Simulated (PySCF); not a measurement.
Work out the structure from these simulated measurements.

Formula: C4H13PSi2.

- Polarisability: 129.3 au [CAM-B3LYP/def2-SVPD]
- NMR, other nuclei: isotropic shieldings of nuclei other than C and H, by class: 393 (1 Si), 430 (1 Si), 626 (1 P) ppm [GIAO KT3/pcSseg-1]
- Triplet: lowest triplet excitation (Tamm–Dancoff): 5.42 eV [TDA CAM-B3LYP/def2-SVPD]
- 1H NMR: chemical shifts (computed TMS as zero) by class: 4.31 (2 H), 4.05 (3 H), 2.34 (1 H), 2.17 (1 H), 2.04 (2 H), 2.02 (1 H), 2.02 (2 H), 0.85 (1 H) ppm [GIAO KT3/pcSseg-1]
- Rotational structure: rotational constants A, B, C: 2.376, 0.800, 0.652 GHz [PBE0-D3(BJ)/def2-SVP]
- 13C NMR: chemical shifts (computed TMS as zero) by class: 32.0 (2 C), 29.2 (1 C), 25.4 (1 C) ppm [GIAO KT3/pcSseg-1]
- XPS: Si2p3/2 106.2, Si2p3/2 106.6, P2p3/2 135.6, C1s 290.0, C1s 290.5 (×2), C1s 290.5, Si1s 1846.0, Si1s 1846.4, P1s 2149.1 eV [ΔSCF SCAN, pcX-2 on the ionised atom, pcseg-1 elsewhere, spin-free X2C, 2p3/2 from a spin–orbit splitting computed afterwards within the 2p shell]
- UV, strongest line: among the 10 lowest singlet transitions: S8 at 7.54 eV (164 nm, f = 0.202) [TDDFT CAM-B3LYP/def2-SVPD]
- Valence photoelectron: vertical ionisation energy: 9.08 eV [ΔSCF CAM-B3LYP/def2-SVPD]
- UV, first state: lowest singlet excitation: 6.08 eV (204 nm, f = 0.009) [TDDFT CAM-B3LYP/def2-SVPD]

Gas-phase values; electronic properties from PySCF, density fitting. Levels stand in brackets. One conformer (not necessarily the lowest) at the PBE0-D3(BJ)/def2-SVP geometry, without solvent, vibrations or thermal averaging. Each NMR value is the plain mean over a class of atoms that symmetry, rotation or inversion makes alike.

Question: What is the compound? Reason from the data.

Answer: Numbering: `[SiH3:1][PH:2][SiH2:3][CH:4]1[CH2:5][CH2:6][CH2:7]1`. 4 carbons fall into 3 classes; from least to most shielded: four-membered-ring carbon [C5/C7] (32.0 ppm, 2 C), four-membered-ring carbon [C6] (29.2 ppm), ring sp3 carbon bound to silicon [C4] (25.4 ppm). Hydrogen classes from least to most shielded: 2 H on an SiH2 silicon, Si3 (4.31 ppm), 3 H on an SiH3 silicon, Si1 (4.05 ppm), 1 H on a four-membered-ring carbon, C6 (2.34 ppm), 1 H on an sp3 carbon bound to silicon, C4 (2.17 ppm), 2 H on 2 four-membered-ring carbons, C5/C7 (2.04 ppm), 1 H on a four-membered-ring carbon, C6 (2.02 ppm), 2 H on 2 four-membered-ring carbons, C5/C7 (2.02 ppm), 1 H on a three-coordinate phosphorus, P2 (0.85 ppm). The other shieldings belong to: 393 ppm, SiH2 silicon [Si3]; 430 ppm, SiH3 silicon [Si1]; 626 ppm, three-coordinate phosphorus [P2]. The core levels belong to: Si2p3/2 106.2 eV, SiH2 silicon [Si3]; Si2p3/2 106.6 eV, SiH3 silicon [Si1]; P2p3/2 135.6 eV, three-coordinate phosphorus [P2]; C1s 290.0 eV, sp3 carbon bound to silicon [C4]; C1s 290.5 eV, four-membered-ring carbon [C5/C7]; C1s 290.5 eV, four-membered-ring carbon [C6]; Si1s 1846.0 eV, SiH2 silicon [Si3]; Si1s 1846.4 eV, SiH3 silicon [Si1]; P1s 2149.1 eV, three-coordinate phosphorus [P2]. One atom of each topological class was ionised and stands for its class. The first electron is taken from the HOMO, whose largest Löwdin shares are 0.61 on the three-coordinate phosphorus, 0.12 on the SiH2 silicon, 0.10 on the SiH3 silicon and 0.05 on the P–H hydrogen. The optimised geometry has point group C1 and is an asymmetric top. Structure: `[SiH3]P[SiH2]C1CCC1`. Computed isomers that give other values at the same levels: `P[SiH2][SiH2]C1CCC1` (vertical ionisation energy: 8.92 eV); `C[Si@@H]1CCC[Si@@H]1P` (13C chemical shifts (computed TMS as zero) by class: 27.2 (1 C), 18.5 (1 C), 18.5 (1 C), -6.4 (1 C) ppm); `C=C(C)[SiH2]P[SiH2]C` (13C chemical shifts (computed TMS as zero) by class: 135.5 (1 C), 126.7 (1 C), 27.1 (1 C), -3.4 (1 C) ppm). The assignments are read from this structure; whether some other isomer fits the data as well wasn't checked.

Shape of the structure used: `[SiH3:1][PH:2][SiH2:3][CH:4]1[CH2:5][CH2:6][CH2:7]1`: Si1–P2–Si3–C4 -75°, P2–Si3–C4–C5 72°.

Timing: 7 timed runs behind this (inputs of 20 atoms) needed 2.2 to 12 min of wall time each (median 2.6 min), on one thread of Intel Xeon at 2.5 GHz (where recorded). For example: KT3/pcSseg-1 NMR shielding (3 runs), 2.2 to 2.4 min each; TDDFT CAM-B3LYP/def2-SVPD (2 runs), 2.6 to 12 min each; PBE0-D3(BJ)/def2-SVP geometry optimisation, 9.7 min. This isn't a like-for-like benchmark. Some hosts were shared with other jobs, which can slow a run.
